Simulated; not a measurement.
Reactions of `C[O][Al]([SH])[SH]`.

Program: an electronic-structure code. Geometries: PBE0-D4/def2-TZVP. ΔE: electronic, gas phase. CCSD(T)/CBS adds triple-zeta CCSD(T) − MP2 to the extrapolated MP2 energy (def2 sets, frozen cores). This one scheme is used for every species. DFT in def2-TZVPP. For Ge, Mg outer-core shells are correlated without core-valence functions, which leaves a few kJ/mol of doubt a bond. Scalar relativity is left out up to krypton. Each species was taken in one conformer, which may not be the lowest.

```csv
reaction,CCSD(T)/CBS(def2) (kcal/mol)
`C[O][Al]([SH])[SH]` + `[CH3][Mg][O][SiH3]` → `[SiH3][O][Al]([SH])[SH]` + `C[O][Mg][CH3]`,3.5
`C[O][Al]([SH])[SH]` + `CCC` → `C[CH2][Al]([SH])[O]C` + CH₃SH,32.4
`C[O][Al]([SH])[SH]` + `[CH3][Ge]([SH])([Cl])[Cl]` → `[CH3][Al]([SH])[SH]` + `C[O][Ge]([SH])([Cl])[Cl]`,?
`C[O][Al]([SH])[SH]` + `[F][Ge][Cl]` → `C[O][Al]([F])[SH]` + `[SH][Ge][Cl]`,-12.8
`C[O][Al]([SH])[SH]` + `[ZnH2]` → `[SH][AlH][SH]` + `C[O][ZnH]`,?
`C[O][Al]([SH])[SH]` + NH₃ → `[NH2][Al]([SH])[SH]` + CH₃OH,?
`C[O][Al]([SH])[SH]` + `[NH2][AlH2]` → `[NH2][Al]([SH])[SH]` + `C[O][AlH2]`,1.4
`C[O][Al]([SH])[SH]` + `BC` → `C[O][AlH][SH]` + `BCS`,41.3
`C[O][Al]([SH])[SH]` + `C=C[Si](O)(Cl)Cl` → `[SH][Al]([SH])[Cl]` + `C=C[Si](O)(Cl)OC`,-10.6
`C[O][Al]([SH])[SH]` + `C[SiH](N)N` → `CN[SiH](C)N` + `[OH][Al]([SH])[SH]`,-4.5
```

(1) Fill in the missing values. (Best estimate.)

Largest T1 diagnostic: 0.017, for `C[O][ZnH]`.

## Answers

(1) The calculation gave: `C[O][Al]([SH])[SH]` + `[CH3][Ge]([SH])([Cl])[Cl]` → `[CH3][Al]([SH])[SH]` + `C[O][Ge]([SH])([Cl])[Cl]`: +22.0 kcal/mol; `C[O][Al]([SH])[SH]` + `[ZnH2]` → `[SH][AlH][SH]` + `C[O][ZnH]`: +20.4 kcal/mol; `C[O][Al]([SH])[SH]` + NH₃ → `[NH2][Al]([SH])[SH]` + CH₃OH: +10.7 kcal/mol.

Wall times of runs on species here (3 to 15 atoms): PBE0-D4/def2-TZVPP single point (30 runs), 0.35 to 15 s each on 2 to 4 threads, plus one NVIDIA H100 GPU for 3 of the runs; PBE0-D4/def2-TZVP vibrational analysis (23 runs), 7.5 s to 2.8 min each on 2 to 4 threads, plus one NVIDIA H100 GPU for one of the runs. They ran on various AMD EPYC, Arm Neoverse and Intel Xeon processors (where recorded). Some hosts and some GPUs were shared, so the times are rough. The program was a development build.
